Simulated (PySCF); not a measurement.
How methods differ on the ionisation energy of Th⁷⁷⁺

Th⁷⁷⁺ [Ne] 3s2 3p1 (2P) → Th⁷⁸⁺ [Ne] 3s2 (1S), as a difference of total energies. Computed with PySCF 2.14 in an uncontracted even-tempered set (16 s from 26 bohr⁻², ratio 2.5; 12 p from 34 bohr⁻², ratio 2.5; 4 d from 130 bohr⁻², ratio 2.7; 4 f from 190 bohr⁻², ratio 2.7), with scalar relativity by spin-free X2C-1e. Correlated levels: outer shells: 1s2 frozen; virtual orbitals above 40 to 60 times the deepest correlated orbital energy dropped. The calculations carry no spin-orbit coupling.

```csv
method,ionisation energy (eV)
UHF,10309.4
PBE,10313.2
PBE0,10312.5
M06-L,10310.0
TPSSh,10313.3
MP2 (outer shells),10310.2
SCS-MP2 (outer shells),10310.1
```

Q: Estimate what r2SCAN gives.

A: 10312.5 eV, closest to PBE0 among the rows shown.

Q: Estimate what LDA gives.

A: 10310.4 eV, closest to MP2 (outer shells) among the rows shown.

A first-order spin-orbit estimate (lowest level to lowest level, LS coupling) adds 559.6 eV.

Breit and QED terms and the two-electron picture change are absent.

First order in ζ underestimates the shift of j = l − 1/2 levels at high Z.

For comparison: 10970 ± 120 eV (theoretical estimate listed by NIST; NIST Atomic Spectra Database, ionization energies).
